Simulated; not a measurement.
The actinium ion Ac4+, 85 electrons, occupied as [Hg] 6p5.

Calculated with a radial shooting solver on a logarithmic mesh with Libxc functionals: scalar-relativistic Kohn-Sham, r2SCAN, spin-polarised, spherical densities, finite nucleus; open shells are filled with parallel spins first (spin-orbit coupling, left out, can overturn this in heavy ions); meta-GGA in the generalised Kohn-Sham scheme; Fermi nuclear charge, rms radius 5.6697 fm.

Energy parts (eV):
total: -699103.40
kinetic: 810733.48
electron-nucleus: -1756868.49
Hartree: 259117.82
exchange-correlation: -12086.22

Orbitals (lengths in bohr, moments of r in powers of bohr):
orbital  occ.  eigenvalue (eV)   <1/r>       <r^4>
1s up       1        -107149.4   115.7   2.336e-07
1s down     1        -107149.3   115.7   2.336e-07
2s up       1        -19845.30   27.27  0.00003249
2s down     1        -19845.29   27.27  0.00003249
2p up       3        -16676.59   23.16  0.00002868
2p down     3        -16676.55   23.16  0.00002868
3s up       1        -4989.581   10.09    0.001147
3s down     1        -4989.560   10.09    0.001147
3p up       3        -4098.725   8.917    0.001339
3p down     3        -4098.698   8.917    0.001339
3d up       5        -3282.400   8.295    0.001034
3d down     5        -3282.370   8.295    0.001034
4s up       1        -1274.695   4.380     0.02366
4s down     1        -1274.640   4.380     0.02366
4p up       3        -982.1748   3.888     0.03239
4p down     3        -982.1207   3.888     0.03238
4d up       5        -672.0992   3.508     0.04151
4d down     5        -672.0375   3.508     0.04150
4f up       7        -339.0833   3.152     0.05194
4f down     7        -339.0157   3.153     0.05192
5s up       1        -301.9386   1.935      0.4610
5s down     1        -301.7909   1.934      0.4614
5p up       3        -213.7269   1.677      0.7591
5p down     3        -213.6278   1.676      0.7578
5d up       5        -116.5870   1.374       1.673
5d down     5        -116.4285   1.376       1.653
6s up       1         -75.4596  0.8292       10.85
6s down     1         -74.4527  0.8331       10.79
6p up       3         -53.4266  0.6886       21.33
6p down     2         -52.3129  0.6884       21.58

The highest occupied level is 6p down at -52.313 eV. Spin moment in Bohr magnetons: 1. Summed over all electrons, <r^2> = 46.56 bohr^2, which gives a Langevin (diamagnetic) susceptibility term of -36.9 x 10^-6 cm^3/mol.

Cost: the run behind this needed 0.24 s of wall time on one thread (processor not recorded).
